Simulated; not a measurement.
C2H4ClCu⁺, that is Cu(C2H4)Cl with one electron fewer. The state is a doublet with charge 1. Geometry PBE-D4/def2-SVP, that of the neutral singlet; atoms count from 1.

```xyz
8

Cu    0.292    0.031    1.192
C    -0.575    0.536   -0.573
C     0.251   -0.569   -0.746
H    -1.662    0.419   -0.426
H    -0.223    1.555   -0.808
H     1.282   -0.458   -1.125
H    -0.158   -1.594   -0.743
Cl    0.792    0.081    3.228
```

Estimate the Mulliken populations from the PBE0/def2-TZVP orbitals of the program.


| atom | charge (e) | spin (α − β) | d electrons |
| --- | --- | --- | --- |
| Cu1 | 0.39 | 0.29 | 9.60 |
| C2 | -0.20 | -0.01 | – |
| C3 | -0.20 | -0.01 | – |
| H4 | 0.22 | 0.00 | – |
| H5 | 0.22 | 0.00 | – |
| H6 | 0.22 | 0.00 | – |
| H7 | 0.22 | 0.00 | – |
| Cl8 | 0.13 | 0.72 | – |
Mulliken values depend strongly on the basis.

Where does the spin sit?

Summed by element: Cu 0.29, C -0.01, H 0.01, Cl 0.72, of 1 unpaired in all. Largest on single atoms: Cl8 0.72, Cu1 0.29, C2 -0.01.

And the Mayer bond orders between heavy atoms (over 0.3)?

Cu1–C2 0.49 (2.03 Å); Cu1–C3 0.49 (2.03 Å); Cu1–Cl8 1.13 (2.10 Å); C2–C3 1.46 (1.39 Å).
